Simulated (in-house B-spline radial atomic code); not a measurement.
Ra²⁺. Computed with a B-spline radial atomic code. Model: all-electron spherical atom, spin shells full or empty, radial basis limit, no spin-orbit coupling, Breit or QED, empty-state partial waves extrapolated as (l+1/2)^-4, RPA, G0W0 and static COHSEX of the highest shell as one setting changes (uncorrelated shells keep exact exchange).

Without the two-electron picture change, core correlation of heavy ions comes too large.

Given: element Ra; charge 2; filled core Xe; hamiltonian one-electron scalar X2C; mean-field start PBE; highest l of empty states 9; nuclear rms radius 5.7211 fm; highest mean-field shell 6p.

Shell: 4f 7 7, 5d 5 5, 6s 1 1, 6p 3 3 (electrons up and down).

```tsv
lowest nl shells left uncorrelated	RPA correlation energy (hartree)	G0W0 level (eV)	G0W0 minus most complete (meV)	COHSEX level (eV)	linearised minus solved G0W0 (meV)
0	-7.7827	-34.069	0	-36.668	-34
1	-7.5126	-34.069	0.2	-36.668	-34
2	-7.2909	-34.069	0.2	-36.668	-34
3	-6.6516	-34.068	0.7	-36.667	-34
4	-6.448	-34.069	0.5	-36.667	-34
5	-5.8145	-34.072	-2.3	-36.674	-34.1
6	?	?	?	?	?
7	-4.5632	-34.069	0.3	-36.666	-34
8	-3.9943	-34.089	-19.7	-36.711	-34.3
9	-3.0128	-34.07	-1.3	-36.679	-34.1
10	?	?	?	?	?
11	-1.4684	-34.001	67.8	-36.548	-33
12	-1.0572	-33.996	73.3	-36.547	-33.2
13	-0.31762	-33.687	381.9	-35.994	-30
14	-0.22122	-33.921	148.2	-36.2	-31.7
```

What follows for lowest nl shells left uncorrelated = 10?

RPA correlation energy -1.6023 hartree; G0W0 level -34 eV; G0W0 minus most complete 69.7 meV; COHSEX level -36.542 eV; linearised minus solved G0W0 -33 meV.

What follows for lowest nl shells left uncorrelated = 6?

RPA correlation energy -4.7517 hartree; G0W0 level -34.066 eV; G0W0 minus most complete 3.4 meV; COHSEX level -36.66 eV; linearised minus solved G0W0 -34 meV.

Time and hardware: 15 timed runs behind this took 1.6 to 9.7 s of wall time each (median 5.6 s), on one thread of Arm Neoverse N1. The hosts were shared, so the times are rough.
